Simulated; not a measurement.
Consider the formal exchange of groups at a B–N bond: `CCNBN` + `C=CCN` → `NBCN` + `C=CNCC`.

Gas-phase electronic energies from the program, PBE0-D4/def2-TZVP geometries. CBS: MP2 limit from def2 TZ/QZ plus the TZ coupled-cluster correction, frozen cores. DFT in def2-TZVPP. Each species was taken in one conformer, which may not be the lowest.

`CCNBN`:

Cartesian coordinates in Å:
```
C -2.057 -0.483 -0.096
C -0.921 0.294 -0.739
N 0.209 0.478 0.139
B 1.492 -0.072 -0.044
N 2.549 0.122 0.870
H -2.427 0.030 0.797
H -2.897 -0.593 -0.787
H -1.722 -1.478 0.205
H -1.296 1.264 -1.089
H -0.564 -0.237 -1.625
H 0.002 1.026 0.960
H 1.694 -0.736 -1.024
H 2.481 0.660 1.716
H 3.457 -0.275 0.719
```

`C=CCN`:

```xyz
11

C     0.713    1.681   -0.360
C     0.610    0.361   -0.378
C    -0.633   -0.405   -0.066
N    -0.393   -1.370    1.003
H     1.639    2.183   -0.616
H    -0.129    2.310   -0.087
H     1.479   -0.236   -0.652
H    -0.993   -0.872   -0.999
H    -1.411    0.289    0.261
H    -1.223   -1.928    1.161
H     0.342   -2.013    0.734
```

`NBCN`:

Cartesian coordinates in Å:
```
N 1.656 0.924 0.378
B 0.812 0.012 -0.248
C -0.751 0.097 -0.063
N -1.444 -1.132 -0.432
H 1.329 1.657 0.986
H 2.652 0.926 0.247
H 1.312 -0.829 -0.943
H -1.089 0.894 -0.742
H -0.993 0.462 0.952
H -1.057 -1.926 0.060
H -2.427 -1.086 -0.196
```

`C=CNCC`:

```xyz
14

C    -0.103   -2.309    0.819
C     0.248   -1.022    0.838
N    -0.579    0.067    0.689
C    -0.048    1.292    0.136
C     0.218    1.249   -1.361
H     0.628   -3.075    1.034
H    -1.121   -2.625    0.619
H     1.282   -0.748    1.037
H    -1.513   -0.160    0.380
H    -0.744    2.102    0.372
H     0.879    1.519    0.673
H     0.927    0.455   -1.607
H    -0.704    1.057   -1.916
H     0.631    2.199   -1.712
```

CCSD(T)/CBS gives +107.1 kJ/mol.

Question: Another level gave +112.1 kJ/mol. Which?
A. HF/def2-TZVPP
B. MP2/def2-TZVPP
C. PBE-D4/def2-TZVPP
D. ωB97X-V/def2-TZVPP

Answer: A. HF/def2-TZVPP 112.1, ωB97X-V 100.1, MP2/def2-TZVPP 107.7, PBE-D4 91.2 kJ/mol.

Largest T1 diagnostic among the species: 0.011.

In def2-TZVPP, CCSD(T) changes the Hartree–Fock value by −5.1 kJ/mol (the triples alone add −1.6 kJ/mol) and MP2 changes it by −4.4 kJ/mol. From PBE to PBE0 (25 % exact exchange), in def2-TZVPP and without D4, ΔE moves by +5.0 kJ/mol.

CCSD(T)/CBS has its own doubt, a few kJ/mol and more with outer-core shells, so smaller differences from it don't rank the levels.

Wall-clock times of runs on species here (11 to 14 atoms): PBE0-D4/def2-TZVPP single point (4 runs), 1.9 to 3.4 s each on 2 to 4 threads, plus one NVIDIA H100 GPU for one of the runs; wB97X-V/def2-TZVPP single point (4 runs), 3.9 to 9 s each on 2 to 4 threads, plus one NVIDIA H100 GPU for one of the runs; PBE0-D4/def2-TZVP relaxation (4 runs), 14 to 65 s each on 2 to 4 threads, plus one NVIDIA H100 GPU for one of the runs; PBE0-D4/def2-TZVP vibrational analysis (2 runs), 86 s to 2.8 min each on 2 threads. They ran on various AMD EPYC, Arm Neoverse and Intel Xeon processors (where recorded). Some hosts and some GPUs were shared with other jobs. The program was a development build.
